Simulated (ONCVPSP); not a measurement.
# Configuration tests for gold (ONCV)

ONCVPSP 4.0.1 input, shortened (lines: element, Z, core and valence counts, functional; n l f; lmax; l rc ep ncon nbas qcut; lloc lpopt rc5 dvloc0; l nproj debl; icmod fcfact rcfact), PW91, scalar-relativistic:

```
  Au 79.00   10    3  -109134      upf
    1    0    2.00
    2    0    2.00
    2    1    6.00
    3    0    2.00
    3    1    6.00
    3    2   10.00
    4    0    2.00
    4    1    6.00
    4    2   10.00
    4    3   14.00
    5    0    2.00
    5    1    6.00
    5    2    8.00
    2
    0    1.25    0.00    4    9    8.00
    1    1.05    0.00    3    6    6.30
    2    1.40    0.00    5    9    6.50
    4    5    0.85    6.00
    0    2    2.00
    1    1    1.80
    2    1    3.60
    1    0.15    0.00
```

In the s channel the program set the typed energies aside and used -5.321, 0.250 Ha.

Energies are relative to the spin-unpolarised reference configuration 5s2 5p6 5d8; without spin polarisation the order of configurations can differ from experiment.

```
valence configuration  charge  ΔE all-electron (eV)  error AE − PS (meV)
     5s2 5p6 5d10 6s1       0               -64.735                  +27
         5s2 5p6 5d10      +1               -55.245                  +19
          5s2 5p6 5d9      +2               -33.958                  +10
     5s2 5p6 5d10 6p1       0               -59.445                 +130
```

Note: ghosts flagged at negative energy: s at -3.8 eV; no localised positive-energy state flagged. A true bound ghost makes a file unfit for plane-wave use.

Run time: the ONCVPSP run behind this took 4.4 s of wall time on one thread (processor not recorded).
